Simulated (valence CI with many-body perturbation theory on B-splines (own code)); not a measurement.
Og52+: what each term of the Hamiltonian does

Computed by relativistic CI+MBPT: six valence electrons over a frozen Dirac-Fock core [Kr] 4d10 4f14, a basis of 9 s, 9 p, 8 d, 6 f, 3 g, 1 h functions for each j, with the one-electron correlation potential Σ1 (screened to all orders), the two-electron term Σ2, the three-electron term Σ3, Breit, model QED; selected single and double excitations, second order for the rest, scaled by the run's own slope (own B-spline code, finite nucleus).

No measured spectrum was set against this ion. As an estimate, large intervals hold to a few tenths of a per cent, small ones and those within an open d or f shell to about a per cent. The list stops below the first excitations out of the core. The start configuration was taken from a lighter ion of the sequence.

Each rung adds one term. CI alone is the Dirac-Coulomb CI over the frozen core; QED comes last and gives the full result, which names the levels. Energies are above (5s^2 5p1/2^2 5p3/2^2) J=2 on the same rung, in × 10³ cm⁻¹.

Levels are named by their leading jj configuration (3d3/2^4 stands for four electrons in 3d with j = 3/2), which in mixed levels can hold well under half, so a name can repeat and another be missing.

```csv
Level,CI alone,+ Σ1,+ Σ2,+ Σ3,+ Breit,Full
(5s^2 5p1/2^2 5p3/2^2) J=0,70.69,70.71,68.79,68.50,68.86,68.87
(5s^2 5p1/2^2 5p3/2 5d3/2) J=2,1527.1,1527.9,1528.3,1528.5,1527.2,1521.1
(5s^2 5p1/2^2 5p3/2 5d3/2) J=0,1547.7,1548.5,1548.2,1548.4,1547.6,1541.5
(5s^2 5p1/2^2 5p3/2 5d3/2) J=1,1559.3,1560.1,1558.6,1558.9,1557.6,1551.5
(5s^2 5p1/2^2 5p3/2 5d3/2) J=3,1560.2,1561.0,1561.0,1561.0,1559.4,1553.4
(5s^2 5p1/2^2 5p3/2 5d5/2) J=4,2023.4,2026.1,2027.7,2027.9,2020.3,2015.2
(5s^2 5p1/2^2 5p3/2 5d5/2) J=2,2066.5,2069.2,2066.4,2066.8,2059.3,2054.1
(5s^2 5p1/2^2 5p3/2 5d5/2) J=3,2149.4,2152.1,2142.3,2142.7,2135.1,2129.9
(5s^2 5p1/2^2 5p3/2 5d5/2) J=1,2175.3,2178.1,2170.7,2170.6,2163.5,2158.4
(5s^2 5p1/2^2 5d3/2^2) J=2,3079.9,3081.5,3081.3,3081.7,3079.0,3066.9
(5s^2 5p1/2 5p3/2^3) J=1,3094.9,3106.3,3117.5,3118.1,3084.8,3084.8
(5s^2 5p1/2 5p3/2^3) J=2,3124.3,3135.8,3146.4,3146.8,3113.2,3113.1
(5s^2 5p1/2^2 5d3/2^2) J=0,3150.8,3152.5,3150.0,3150.1,3147.9,3135.8
```

How does the ionisation energy move along the ladder, and which term matters most?

CI alone 2375.3, + Σ1 2377.6, + Σ2 2379.5, + Σ3 2379.0, + Breit 2376.8, + QED 2376.2 eV. The largest step is Σ1, 2.3 eV, with Breit about as large (-2.1).

Run time: the calculation behind this took 8.7 min (wall time) on one thread of Intel Xeon at 2.3 GHz. The host was shared, so the time is rough.
